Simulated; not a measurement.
Species: the cerium ion Ce56+. Configuration: [He].

Method: Dirac Kohn-Sham, PBE, spin-unpolarised, spherical densities, finite nucleus; Fermi nuclear charge, rms radius 4.8771 fm; computed with a radial shooting solver on a logarithmic mesh with Libxc functionals.

Energy parts (eV):
total: -94973.64
kinetic: 104747.47
electron-nucleus: -200786.36
Hartree: 2104.75
exchange-correlation: -1039.50

Orbitals (lengths in bohr, moments of r in powers of bohr; r(max) is where P^2 peaks):
1s1/2: occ. 2; eigenvalue (eV) -46576.00; r(max) 0.01570; small-component weight 4.65e-02
2s1/2: occ. 0; eigenvalue (eV) -11553.41; r(max) 0.08553; small-component weight 1.15e-02
2p1/2: occ. 0; eigenvalue (eV) -11459.05; r(max) 0.06419; small-component weight 1.14e-02
2p3/2: occ. 0; eigenvalue (eV) -10923.68; r(max) 0.06896; small-component weight 1.08e-02

The highest occupied level is 1s1/2 at -46576 eV. The density falls to 0.001 e/bohr^3 at r = 0.16 bohr. Summed over all electrons, <r^2> = 0.001620 bohr^2, which gives a Langevin (diamagnetic) susceptibility term of -0.00128 x 10^-6 cm^3/mol. The electron density at the nucleus is 3.319e+05 e/bohr^3.

Time and hardware: the calculation behind this took 0.02 s of wall time on one thread (processor not recorded).
